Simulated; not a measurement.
`[SiH3]B1NC1[SeH]` + PH₃ → `P[SeH]` + `[SiH3]B1CN1` at 298.15 K and 1 bar (ligand exchange at the Se–C bond).

Program: an electronic-structure code. Geometries: PBE0-D4/def2-TZVP. ΔE: electronic, gas phase. CCSD(T)/CBS adds triple-zeta CCSD(T) − MP2 to the extrapolated MP2 energy (def2 sets, frozen cores). This one scheme is used for every species. For Se outer-core shells are correlated without core-valence functions, which leaves a few kJ/mol of doubt a bond. Scalar relativity is left out up to krypton. One conformer a species, not always the lowest.

```csv
species,CCSD(T)/CBS energy (Eh),H − E (kJ/mol),S (J/(mol·K))
`[SiH3]B1NC1[SeH]`,-2810.90226,203.2,376.1
PH₃,-342.72256,73.1,210.2
`P[SeH]`,-2743.44381,80.6,280.3
`[SiH3]B1CN1`,-410.19867,203.6,320.4
```

H − E and S are ideal-gas, rigid-rotor, harmonic terms from PBE0-D4/def2-TZVP, for one conformer and one mirror image of each species. 1 Eh = 2625.50 kJ/mol, R = 8.31446 J/(mol·K).

Q: By hand: ΔE, ΔH, ΔS and ΔG.

A: ΔE = (-2743.44381) + (-410.19867) − (-2810.90226) − (-342.72256) = -0.01766 Eh = -46.4 kJ/mol. Δ(H − E) = 80.6 + 203.6 − 203.2 − 73.1 = 7.9, so ΔH = -38.5 kJ/mol. ΔS = 280.3 + 320.4 − 376.1 − 210.2 = 14.4 J/(mol·K). ΔG = -38.5 − 298.15 × (14.4)/1000 = -42.8 kJ/mol.

Q: By hand: the equilibrium constant, and the temperature at which ΔG would vanish if ΔH and ΔS stayed fixed.

A: log₁₀ K = −ΔG/(RT ln 10) = 7.5. ΔH and −TΔS have one sign here, so there is no such temperature.

The number of gas molecules stays the same, so ΔS is small and ΔH decides. A doubt of 5 kJ/mol in ΔE shifts log₁₀ K by 0.9 here. Other conformers and mirror images would add mixing entropy, several J/(mol·K) or more a flexible species. These are equilibria of isolated gas molecules and say nothing of rates. Largest T1 diagnostic: 0.014 (customary marks: 0.02 for closed shells, 0.045 for open ones).

Wall times of runs on species here (4 to 11 atoms): PBE0-D4/def2-TZVP relaxation (4 runs), 2.5 to 41 s each; PBE0-D4/def2-TZVP vibrational analysis (4 runs), 8.5 s to 2.4 min each. They ran on 2 to 4 threads of Arm Neoverse V1 or Intel Xeon Platinum 8259CL (where recorded). Some hosts were shared, and the program was a development build.
